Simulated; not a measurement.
Nudged elastic band run: CH5BF2O

The input (input.yaml):

```yaml
crystal:
  periodic: [false, false, false]
  atoms:
    - { symbol: B, position_ang: [-0.162104, -0.063811, 0.243957] }
    - { symbol: F, position_ang: [-0.359359, -0.581999, 1.487868] }
    - { symbol: F, position_ang: [1.104136, -0.236805, -0.226205] }
    - { symbol: C, position_ang: [-1.363023, -0.017212, -0.771493] }
    - { symbol: H, position_ang: [-1.569088, -1.026504, -1.149921] }
    - { symbol: H, position_ang: [-2.283216, 0.347616, -0.304323] }
    - { symbol: H, position_ang: [-1.145281, 0.615674, -1.637824] }
    - { symbol: O, position_ang: [0.044765, 1.729963, 0.7831] }
    - { symbol: H, position_ang: [0.982924, 1.883905, 0.589577] }
    - { symbol: H, position_ang: [-0.011353, 1.645772, 1.747965] }
basis:
  gaussian: { orbitals: "6-31G*" }
hamiltonian:
  xc: pbe0
  dispersion: d4
neb:
  order_check: false
  images: 9
  f_tol: 0.03
  max_iterations: 60
  final_atoms:
    - { symbol: B, position_ang: [0.23928886, 0.4465528, -0.45428405] }
    - { symbol: F, position_ang: [-1.614402, 0.88852114, 2.3242032] }
    - { symbol: F, position_ang: [1.22930105, 0.39896922, -1.35038174] }
    - { symbol: C, position_ang: [-1.19543309, -0.07829842, -0.75431899] }
    - { symbol: H, position_ang: [-1.16821435, -1.1333477, -1.05110724] }
    - { symbol: H, position_ang: [-1.84407091, 0.03141893, 0.11755545] }
    - { symbol: H, position_ang: [-1.63675389, 0.46717687, -1.59711631] }
    - { symbol: O, position_ang: [0.53968814, 0.98943926, 0.76823602] }
    - { symbol: H, position_ang: [1.4590473, 1.28114822, 0.83879987] }
    - { symbol: H, position_ang: [-0.77005012, 1.00501868, 1.92111479] }
  initial_path:
    images:
      - { positions_ang: [[-0.162104, -0.063811, 0.243957], [-0.359359, -0.581999, 1.487868], [1.104136, -0.236805, -0.226205], [-1.363023, -0.017212, -0.771493], [-1.569088, -1.026504, -1.149921], [-2.283216, 0.347616, -0.304323], [-1.145281, 0.615674, -1.637824], [0.044765, 1.729963, 0.7831], [0.982924, 1.883905, 0.589577], [-0.011353, 1.645772, 1.747965]] }
      - { positions_ang: [[-0.12779121, -0.0491616, 0.1966524], [-0.29350464, -0.46692588, 1.52567206], [1.11684423, -0.18215171, -0.30598099], [-1.36173327, -0.01535493, -0.78226524], [-1.6362531, -1.01131697, -1.04356523], [-2.22334142, 0.44963724, -0.34873464], [-1.14223991, 0.50393961, -1.69226322], [0.04452725, 1.70922897, 0.7391163], [0.87026216, 1.83767845, 0.77171109], [-0.00836909, 1.52102582, 1.70235846]] }
      - { positions_ang: [[-0.09347841, -0.03451219, 0.14934779], [-0.22765028, -0.35185276, 1.56347613], [1.12955246, -0.12749843, -0.38575699], [-1.36044354, -0.01349786, -0.79303747], [-1.70341819, -0.99612993, -0.93720946], [-2.16346685, 0.55165848, -0.39314627], [-1.13919883, 0.39220522, -1.74670244], [0.04428951, 1.68849493, 0.69513261], [0.75760033, 1.7914519, 0.95384518], [-0.00538518, 1.39627964, 1.65675192]] }
      - { positions_ang: [[-0.05916562, -0.01986279, 0.10204319], [-0.16179592, -0.23677964, 1.60128019], [1.14226068, -0.07284514, -0.46553298], [-1.35915382, -0.01164079, -0.80380971], [-1.77058329, -0.9809429, -0.83085369], [-2.10359227, 0.65367973, -0.43755791], [-1.13615774, 0.28047083, -1.80114167], [0.04405176, 1.6677609, 0.65114891], [0.64493849, 1.74522534, 1.13597927], [-0.00240127, 1.27153346, 1.61114539]] }
      - { positions_ang: [[-0.02485283, -0.00521338, 0.05473858], [-0.09594156, -0.12170652, 1.63908426], [1.15496891, -0.01819185, -0.54530897], [-1.35786409, -0.00978371, -0.81458194], [-1.83774839, -0.96575587, -0.72449792], [-2.0437177, 0.75570097, -0.48196954], [-1.13311665, 0.16873643, -1.85558089], [0.04381402, 1.64702687, 0.60716522], [0.53227666, 1.69899879, 1.31811336], [0.00058263, 1.14678728, 1.56553885]] }
      - { positions_ang: [[0.00945997, 0.00943602, 0.00743398], [-0.03008721, -0.0066334, 1.67688832], [1.16767714, 0.03646143, -0.62508497], [-1.35657436, -0.00792664, -0.82535418], [-1.90491349, -0.95056884, -0.61814214], [-1.98384312, 0.85772221, -0.52638118], [-1.13007557, 0.05700204, -1.91002011], [0.04357627, 1.62629283, 0.56318152], [0.41961482, 1.65277224, 1.50024745], [0.00356654, 1.02204109, 1.51993231]] }
      - { positions_ang: [[0.05542575, 0.09685938, -0.08490963], [-0.34695016, 0.17239751, 1.80635129], [1.18000192, 0.10896299, -0.77014432], [-1.32434611, -0.022001, -0.81114714], [-1.75757366, -0.98712461, -0.70473516], [-1.95588868, 0.69246155, -0.39759385], [-1.23141123, 0.13903701, -1.84743935], [0.14279865, 1.49892212, 0.60419242], [0.62750132, 1.57844744, 1.36795793], [-0.15115679, 1.01863661, 1.60016881]] }
      - { positions_ang: [[0.10139153, 0.18428274, -0.17725323], [-0.66381312, 0.35142842, 1.93581427], [1.1923267, 0.18146455, -0.91520368], [-1.29211785, -0.03607535, -0.7969401], [-1.61023383, -1.02368038, -0.79132818], [-1.92793424, 0.5272009, -0.26880653], [-1.3327469, 0.22107197, -1.78485859], [0.24202102, 1.3715514, 0.64520332], [0.83538781, 1.50412263, 1.23566842], [-0.30588012, 1.01523213, 1.6804053]] }
      - { positions_ang: [[0.1473573, 0.27170609, -0.26959684], [-0.98067608, 0.53045932, 2.06527725], [1.20465149, 0.25396611, -1.06026303], [-1.2598896, -0.05014971, -0.78273307], [-1.462894, -1.06023616, -0.8779212], [-1.89997979, 0.36194024, -0.1400192], [-1.43408256, 0.30310694, -1.72227783], [0.3412434, 1.24418069, 0.68621422], [1.04327431, 1.42979783, 1.1033789], [-0.46060345, 1.01182765, 1.7606418]] }
      - { positions_ang: [[0.19332308, 0.35912945, -0.36194044], [-1.29753904, 0.70949023, 2.19474022], [1.21697627, 0.32646767, -1.20532238], [-1.22766135, -0.06422407, -0.76852603], [-1.31555417, -1.09679193, -0.96451422], [-1.87202535, 0.19667958, -0.01123187], [-1.53541823, 0.3851419, -1.65969707], [0.44046577, 1.11680997, 0.72722512], [1.2511608, 1.35547303, 0.97108939], [-0.61532679, 1.00842316, 1.8408783]] }
      - { positions_ang: [[0.23928886, 0.4465528, -0.45428405], [-1.614402, 0.88852114, 2.3242032], [1.22930105, 0.39896922, -1.35038174], [-1.19543309, -0.07829842, -0.75431899], [-1.16821435, -1.1333477, -1.05110724], [-1.84407091, 0.03141893, 0.11755545], [-1.63675389, 0.46717687, -1.59711631], [0.53968814, 0.98943926, 0.76823602], [1.4590473, 1.28114822, 0.83879987], [-0.77005012, 1.00501868, 1.92111479]] }
```

Command:

```bash
$ dft run input.yaml --threads 2 --pin off --max-ram 3072MiB --backend cpu --events-out ev --progress --plain --runs-dir out
```

Output, in part (warnings, iteration lines, the closing report on the highest movable image, with atoms numbered from 0):

```
NEB end point (image 0): max|allowed force component| = 6.362e-3 eV/Å (the criterion of neb.relax_end_points is 1.000e-2)
NEB end point (image 10): max|allowed force component| = 5.196e-3 eV/Å (the criterion of neb.relax_end_points is 1.000e-2)
NEB iter   1: max|band force component| = 2.111e1 eV/Å  barrier→ = 6.0086 eV  barrier← = 5.6665 eV  Δτ_max = 0.2000 Å  (266 SCF iters)
NEB iter   2: max|band force component| = 3.891e0 eV/Å  barrier→ = 3.4871 eV  barrier← = 3.1450 eV  Δτ_max = 0.1974 Å  (279 SCF iters)
NEB iter   3: max|band force component| = 2.618e0 eV/Å  barrier→ = 2.3165 eV  barrier← = 1.9744 eV  Δτ_max = 0.2000 Å  (246 SCF iters)
NEB iter   4: max|band force component| = 1.820e0 eV/Å  barrier→ = 1.6419 eV  barrier← = 1.2999 eV  Δτ_max = 0.2000 Å  (243 SCF iters)
NEB iter   5: max|band force component| = 2.403e0 eV/Å  barrier→ = 1.3517 eV  barrier← = 1.0096 eV  Δτ_max = 0.0990 Å  (247 SCF iters)
NEB iter   6: max|band force component| = 1.501e0 eV/Å  barrier→ = 1.1951 eV  barrier← = 0.8531 eV  Δτ_max = 0.1024 Å  (238 SCF iters)
NEB iter   7: max|band force component| = 1.098e0 eV/Å  barrier→ = 1.1172 eV  barrier← = 0.7751 eV  Δτ_max = 0.1024 Å  (239 SCF iters)
NEB iter   8: max|band force component| = 1.139e0 eV/Å  barrier→ = 0.9683 eV  barrier← = 0.6262 eV  Δτ_max = 0.1021 Å  (243 SCF iters)
NEB iter   9: max|band force component| = 1.042e0 eV/Å  barrier→ = 0.9602 eV  barrier← = 0.6181 eV  Δτ_max = 0.1010 Å  (246 SCF iters)
NEB iter  10: max|band force component| = 2.720e0 eV/Å  barrier→ = 0.9692 eV  barrier← = 0.6271 eV  Δτ_max = 0.0499 Å  (247 SCF iters)
NEB iter  11: max|band force component| = 6.634e-1 eV/Å  barrier→ = 0.9032 eV  barrier← = 0.5611 eV  Δτ_max = 0.0990 Å  (237 SCF iters)
NEB iter  12: max|band force component| = 1.409e0 eV/Å  barrier→ = 0.8031 eV  barrier← = 0.4610 eV  Δτ_max = 0.0497 Å  (240 SCF iters)
NEB iter  13: max|band force component| = 9.390e-1 eV/Å  barrier→ = 0.7636 eV  barrier← = 0.4216 eV  CI = image 2  Δτ_max = 0.1015 Å  (236 SCF iters)
NEB iter  14: max|band force component| = 9.801e-1 eV/Å  barrier→ = 0.9020 eV  barrier← = 0.5600 eV  CI = image 2  Δτ_max = 0.0998 Å  (236 SCF iters)
NEB iter  15: max|band force component| = 7.413e-1 eV/Å  barrier→ = 0.9305 eV  barrier← = 0.5885 eV  CI = image 2  Δτ_max = 0.0349 Å  (244 SCF iters)
NEB iter  16: max|band force component| = 1.941e-1 eV/Å  barrier→ = 0.9052 eV  barrier← = 0.5632 eV  CI = image 2  Δτ_max = 0.0270 Å  (220 SCF iters)
NEB iter  17: max|band force component| = 7.401e-2 eV/Å  barrier→ = 0.9050 eV  barrier← = 0.5629 eV  CI = image 2  Δτ_max = 0.0852 Å  (209 SCF iters)
NEB iter  18: max|band force component| = 2.515e-1 eV/Å  barrier→ = 0.9042 eV  barrier← = 0.5621 eV  CI = image 2  Δτ_max = 0.0211 Å  (226 SCF iters)
NEB iter  19: max|band force component| = 1.158e-1 eV/Å  barrier→ = 0.9035 eV  barrier← = 0.5614 eV  CI = image 2  Δτ_max = 0.0426 Å  (204 SCF iters)
NEB iter  20: max|band force component| = 4.848e-2 eV/Å  barrier→ = 0.9033 eV  barrier← = 0.5613 eV  CI = image 2  Δτ_max = 0.0254 Å  (204 SCF iters)
NEB iter  21: max|band force component| = 2.145e-1 eV/Å  barrier→ = 0.9032 eV  barrier← = 0.5612 eV  CI = image 2  Δτ_max = 0.0127 Å  (217 SCF iters)
NEB iter  22: max|band force component| = 8.096e-2 eV/Å  barrier→ = 0.9032 eV  barrier← = 0.5611 eV  CI = image 2  Δτ_max = 0.0254 Å  (207 SCF iters)
NEB iter  23: max|band force component| = 3.488e-2 eV/Å  barrier→ = 0.9032 eV  barrier← = 0.5611 eV  CI = image 2  Δτ_max = 0.0508 Å  (217 SCF iters)
NEB iter  24: max|band force component| = 1.491e-1 eV/Å  barrier→ = 0.9032 eV  barrier← = 0.5611 eV  CI = image 2  Δτ_max = 0.0254 Å  (210 SCF iters)
NEB iter  25: max|band force component| = 8.576e-2 eV/Å  barrier→ = 0.9032 eV  barrier← = 0.5611 eV  CI = image 2  Δτ_max = 0.0254 Å  (218 SCF iters)
NEB iter  26: max|band force component| = 7.186e-2 eV/Å  barrier→ = 0.9032 eV  barrier← = 0.5611 eV  CI = image 2  Δτ_max = 0.0254 Å  (201 SCF iters)
NEB iter  27: max|band force component| = 4.443e-2 eV/Å  barrier→ = 0.9032 eV  barrier← = 0.5611 eV  CI = image 2  Δτ_max = 0.0078 Å  (189 SCF iters)
NEB iter  28: max|band force component| = 2.829e-2 eV/Å  barrier→ = 0.9032 eV  barrier← = 0.5611 eV  CI = image 2  Δτ_max = 0.0000 Å  (400 SCF iters)
Total energy: -9268.56724988 eV, -340.6135639725 hartree
Atom 0 at    -0.074666     0.298417     0.093524 Å, force     0.000120     0.000049     0.000327 eV/Å
Atom 1 at    -0.385870    -0.208319     1.674072 Å, force     0.000062     0.000204    -0.000211 eV/Å
Atom 2 at     1.127813    -0.217110    -0.233506 Å, force    -0.000024    -0.000075    -0.000053 eV/Å
Atom 3 at    -1.343576     0.033787    -0.784979 Å, force    -0.000111    -0.000160    -0.000165 eV/Å
Atom 4 at    -1.518678    -1.038812    -0.917908 Å, force     0.000000     0.000008    -0.000017 eV/Å
Atom 5 at    -2.246285     0.475534    -0.352206 Å, force    -0.000074     0.000028    -0.000007 eV/Å
Atom 6 at    -1.208035     0.468732    -1.782352 Å, force     0.000023     0.000039    -0.000024 eV/Å
Atom 7 at     0.065103     1.675629     0.695655 Å, force     0.000157    -0.000013     0.000026 eV/Å
Atom 8 at     1.002243     1.924236     0.691379 Å, force    -0.000055     0.000109    -0.000145 eV/Å
Atom 9 at    -0.179650     0.884506     1.679023 Å, force    -0.000099    -0.000189     0.000268 eV/Å
Dipole moment:     0.136502     0.346941     0.109400 e Å
```

It converged. A vibrational analysis at the climbing image gives one clearly imaginary mode, 827i cm⁻¹: a first-order saddle point. The orbitals stay closed-shell, which can raise the energy where a bond breaks towards radicals; this wasn't checked here.

Final band (atoms are numbered from 1 in the order of the input):

| image | path coordinate (Å) | energy (eV) | B1–F2 (Å) | O8–H10 (Å) | B1–O8 (Å) |
| --- | --- | --- | --- | --- | --- |
| 0 | 0.00 | 0.00 | 1.36 | 0.97 | 1.88 |
| 1 | 0.56 | 0.16 | 1.41 | 0.99 | 1.73 |
| 2 | 1.11 | 0.90 | 1.69 | 1.29 | 1.51 |
| 3 | 1.56 | 0.58 | 2.12 | 1.65 | 1.41 |
| 4 | 2.00 | 0.43 | 2.55 | 1.81 | 1.38 |
| 5 | 2.44 | 0.40 | 2.79 | 1.81 | 1.38 |
| 6 | 2.88 | 0.39 | 2.96 | 1.78 | 1.37 |
| 7 | 3.33 | 0.38 | 3.10 | 1.76 | 1.37 |
| 8 | 3.77 | 0.36 | 3.22 | 1.75 | 1.37 |
| 9 | 4.21 | 0.35 | 3.32 | 1.74 | 1.37 |
| 10 | 4.66 | 0.34 | 3.37 | 1.74 | 1.37 |

Time of the run: 7.1 min on 2 threads of Arm Neoverse V1, with other jobs on the host, peak memory 0.15 GiB.
